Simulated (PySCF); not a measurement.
Input of a run (PBE0-D3(BJ)/def2-SVP geometry optimisation, gas phase (PySCF 2.14.0)), started from GFN2-xTB:
```
{"job": {"xc": "PBE0", "basis": "def2-SVP", "d3": "d3bj", "grid": 1, "maxiter": 30, "shake": 0.01, "kind": "geom"}, "charge": 0, "multiplicity": 1}
C     -0.485260     1.285730     0.145040
C      0.109360     0.012680    -0.396290
C     -0.791690    -1.186100    -0.059080
C      1.490890    -0.168690     0.211040
Se     2.971380    -0.260320    -0.668290
H     -0.615800     1.267700     1.220050
H     -1.479060     1.457080    -0.299310
H      0.135200     2.170540    -0.115080
H      0.213560     0.095810    -1.461730
H     -0.334960    -2.104740    -0.423410
H     -1.764610    -1.060440    -0.486040
H     -0.879600    -1.275700     1.034290
H      1.436410    -0.250430     1.288480
```

Output (energies in Eh, forces in Eh/bohr):
```
step   0  E = -2557.88935230  max force = 0.032676
step   1  E = -2557.89313586  max force = 0.005183
step   2  E = -2557.89322732  max force = 0.000660
step   3  E = -2557.89322847  max force = 0.000311
optimisation converged
```

Task: Summarise the run.

Result: The energy falls by 0.105 eV over 4 energy and gradient evaluations, the largest force component goes from 0.0327 to 3.1e-04 Eh/bohr, and the atoms move by 0.029 Å rms after alignment. The bond that changes most is C3–H11 (methyl carbon to methyl hydrogen), which lengthens by 0.031 Å. Bonds longer at the end by more than 0.005 Å: 7 of 12; shorter: 3. Among the angles that change most is Se5–C4–H13, from 123.2° to 118.7°. The energy never rose by more than 1e-6 Eh on the way. The first step brought 98 % of the lowering.

Task: What are the final bond lengths?

Result: C1–C2 1.531 Å, C2–C3 1.531 Å, C2–C4 1.494 Å, C4=Se5 1.752 Å, C1–H6 1.102 Å, C1–H7 1.101 Å, C1–H8 1.100 Å, C2–H9 1.102 Å, C3–H10 1.100 Å, C3–H11 1.101 Å, C3–H12 1.102 Å, C4–H13 1.103 Å. Numbering counts from 1 in the input's order; the species is `CC(C)C=[Se]`.

The run used 128 basis functions and 29 SCF cycles in all.

Not checked by PBE0-D3(BJ)/def2-SVP frequencies. The numbers are those of one conformer.

The values belong to the conformer `[CH3:1][CH:2]([CH3:3])[CH:4]=[Se:5]`: C1–C2–C4–Se5 -119°.

Cost: the PBE0-D3(BJ)/def2-SVP geometry optimisation behind this (13 atoms in its input) took 23 s (wall time) on one thread of Arm Neoverse V2, with a peak memory of 0.54 GiB. The host was shared with other jobs, which can slow a run.
